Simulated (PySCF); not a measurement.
Compound: C3H12O2Si3.
SMILES: `[SiH3]O[SiH](O[SiH3])C1CC1`

Torsions of this conformer, `[SiH3:1][O:2][SiH:3]([O:4][SiH3:5])[CH:6]1[CH2:7][CH2:8]1`: Si1–O2–Si3–O4 11°, O2–Si3–O4–Si5 -34°, O2–Si3–C6–C7 83°.

The closed-shell ground state was solved at several levels (PySCF, density fitting, gas phase, non-relativistic). The structure is a single PBE0-D3(BJ)/def2-SVP conformer in the gas phase; no vibrational or solvent corrections.

```json
{"level": "PBE0/pcSseg-1", "basis functions": "217", "HOMO (eV)": "-8.02", "LUMO (eV)": "0.06", "gap (eV)": "8.08", "dipole (D)": "1.00"}
{"level": "CAM-B3LYP/pcSseg-1", "basis functions": "217", "HOMO (eV)": "-9.39", "LUMO (eV)": "1.09", "gap (eV)": "10.48", "dipole (D)": "0.97"}
```

**Question.** What might B3LYP/def2-SVPD (274 basis functions) give for the same quantities?

**Answer.** HOMO -7.82 eV, LUMO -0.28 eV, gap 7.54 eV, dipole 0.98 D.

**Question.** Over all these levels, which gives the widest orbital gap and which the narrowest?

**Answer.** CAM-B3LYP/pcSseg-1 (range-separated hybrid) has the widest, 10.48 eV, and B3LYP/def2-SVPD (global hybrid, 20 % exact exchange) the narrowest, 7.54 eV. Functional and basis both differ between the two, so the spread mixes both effects.

**Question.** How far do the dipole and the HOMO energy spread over the levels?

**Answer.** The dipole runs from 0.97 to 1.00 D (mean 0.99 D) and the HOMO from -9.39 to -7.82 eV.

Wall times with 20 atoms in the input: PBE0/pcSseg-1 NMR shielding, 1.7 min; CAM-B3LYP/pcSseg-1 NMR shielding, 1.7 min; TDDFT B3LYP/def2-SVPD, 16 min. They ran on one thread of Arm Neoverse N1. This isn't a like-for-like benchmark. The hosts were shared, so the times are rough.
